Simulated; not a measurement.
Program: an electronic-structure code.

Input file:

```yaml
accuracy: low
crystal:
  lattice:
    - [8.406118, 0.0, 0.0]
    - [0.0, 8.406118, 0.0]
    - [0.0, 0.0, 8.406118]
  atoms:
    - { symbol: C, position: [0.5576566, 0.62269184, 0.43762206] }
    - { symbol: O, position: [0.53331614, 0.61586438, 0.30299147] }
    - { symbol: O, position: [0.59560529, 0.64762102, 0.56933696] }
    - { symbol: C, position: [0.71911796, 0.31478295, 0.57138652] }
    - { symbol: O, position: [0.73714241, 0.27874209, 0.70719092] }
    - { symbol: O, position: [0.7116945, 0.33596247, 0.4353876] }
    - { symbol: C, position: [-0.03625568, 0.63908113, 0.32892317] }
    - { symbol: O, position: [0.06301563, 0.58170366, 0.40829908] }
    - { symbol: O, position: [-0.13555936, 0.68729606, 0.23855882] }
    - { symbol: C, position: [0.33388113, 0.97005942, 0.99419442] }
    - { symbol: O, position: [0.28349153, 0.93818876, 1.11796529] }
    - { symbol: O, position: [0.39070043, 0.99413212, 0.87124342] }
    - { symbol: C, position: [0.61832897, 0.30285242, 0.09303357] }
    - { symbol: O, position: [0.49173902, 0.24904016, 0.13408736] }
    - { symbol: O, position: [0.72981266, 0.37120687, 0.05050524] }
    - { symbol: C, position: [0.0816402, 0.89375487, 0.6312498] }
    - { symbol: O, position: [0.11003081, 0.84103268, 0.75797456] }
    - { symbol: O, position: [0.04935257, 0.9435795, 0.50408763] }
    - { symbol: C, position: [0.26636301, 0.31643543, 0.63845461] }
    - { symbol: O, position: [0.16045168, 0.2689319, 0.71319224] }
    - { symbol: O, position: [0.37921157, 0.36199338, 0.56321972] }
    - { symbol: C, position: [0.77450868, 0.92142919, 0.83048894] }
    - { symbol: O, position: [0.79652559, 0.95373072, 0.9667795] }
    - { symbol: O, position: [0.75621025, 0.9012054, 0.69681655] }
    - { symbol: C, position: [1.01304179, 0.55606056, 0.92242048] }
    - { symbol: O, position: [1.13286909, 0.54072798, 0.99053704] }
    - { symbol: O, position: [0.88846945, 0.57765917, 0.86402872] }
    - { symbol: C, position: [0.49231435, 1.01759458, 0.42330658] }
    - { symbol: O, position: [0.61100944, 0.97513219, 0.3616344] }
    - { symbol: O, position: [0.37568027, 1.04276008, 0.48732109] }
basis:
  ecutwfc: 420.0
kpoints:
  mp_grid: { grid: [1, 1, 1] }
hamiltonian:
  xc: pbe
  dispersion: d3bj
scf:
  occupations: { method: fermi_dirac, width: 0.05 }
  lower_state_search: "off"
  max_iter: 5
md:
  timestep: 1
  n_steps: 25
  ensemble: nve
  temperature: 500.0
  initial_velocities: maxwell_boltzmann
  seed: 613683
```

Command:

```bash
$ dft run input.yaml --threads 1 --pin off --max-ram 3072MiB --backend cpu --events-out ev --progress --plain --runs-dir out
```

Question: What happens when this is run?

Answer: The run did not converge.

```
[...]
Error: did not converge after 5 iterations: dr2 = 1.20e-4 (threshold 3.00e-8), under the density mixer `msr1`, which `scf.mixing.algorithm: auto` chose by the deck's other keys (type `scf.mixing.algorithm: msr1` to keep it); raise `scf.max_iter`, which need not help a stalled SCF, or adjust the mixing (`scf.mixing`) or, under a smearing, its width (`scf.occupations.width`, in either direction: another width is another result); this run sums exchange and correlation on more points than the dense …
```

Timing: the PBE-D3(BJ) dynamics run behind this (30 atoms in its input) lasted 2.8 s of wall time on one thread of Intel Xeon Platinum 8488C (Sapphire Rapids). The host was shared, and the program was a development build.
